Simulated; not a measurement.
selenophene (C$_{4}$H$_{4}$Se), singlet, at a GFN2-xTB geometry; R2SCAN/6-31G run with an electronic-structure code.

Starting point, a job that works:

The input:
Input:
```yaml
crystal:
  periodic: [false, false, false]
  atoms:
    - {symbol: C, position_ang: [0.52973863, -1.70013647, -0.36404580]}
    - {symbol: C, position_ang: [-0.87775011, -1.54351414, -0.38824634]}
    - {symbol: C, position_ang: [-1.30856073, -0.28529626, -0.12047485]}
    - {symbol: Se, position_ang: [0.09460885, 0.88180436, 0.20451478]}
    - {symbol: C, position_ang: [1.21718690, -0.56635604, -0.07704684]}
    - {symbol: H, position_ang: [1.01092001, -2.64397673, -0.55819727]}
    - {symbol: H, position_ang: [-1.54771727, -2.35925706, -0.60219080]}
    - {symbol: H, position_ang: [-2.32838464, 0.05352367, -0.08677554]}
    - {symbol: H, position_ang: [2.28479299, -0.45982084, -0.00745600]}
basis:
  gaussian:
    orbitals: 6-31G
hamiltonian:
  xc: r2scan
```

It converges to -2555.84001 Eh.

Edit:
```diff
   xc: r2scan
+total_charge: 1
```

Problem. Predict the outcome of the edited job.

Solution. The charge was typed as 1. The run ends without an error, but with the wrong result: -2555.51613 Eh against -2555.84001 Eh for the correct input (203.2 kcal/mol). Signs: <S^2> 0.75 in place of 0.00.

Edit:
```diff
   xc: r2scan
+accuracy: tight
```

Problem. What does the program do after this edit?

Solution. accuracy has a value that isn't offered. The program stops before any SCF cycle: `Error: YAML parse error: error: line 18 column 1: unknown variant 'tight', expected one of low, medium, high`.

Edit:
Input:
```diff
   gaussian:
-    orbitals: 6-31G
+    orbitals_basis: 6-31G
 hamiltonian:
```

Problem. What happens when this is run?

Solution. A key is misspelt. The program stops before any SCF cycle: `Error: YAML parse error: error: line 15 column 5: unknown field 'orbitals_basis', expected one of orbitals, fitting, final_grid, nuclear_model, ghost_atoms, point_charges, symmetry_tolerance_ang, pivot_positions_ang, initial_orbitals, maximum_overlap, occupati`.

Edit:
```diff
   xc: r2scan
+magnetization: {spin_polarized: true, initial_magnetization: 1}
```

Problem. What happens when this is run?

Solution. initial_magnetization was given the multiplicity, not the unpaired electrons. The program stops before any SCF cycle: `Error: a molecule whose nuclei and cores have a total charge of 62 cannot have a net charge of 0 together with 1 unpaired electrons`.
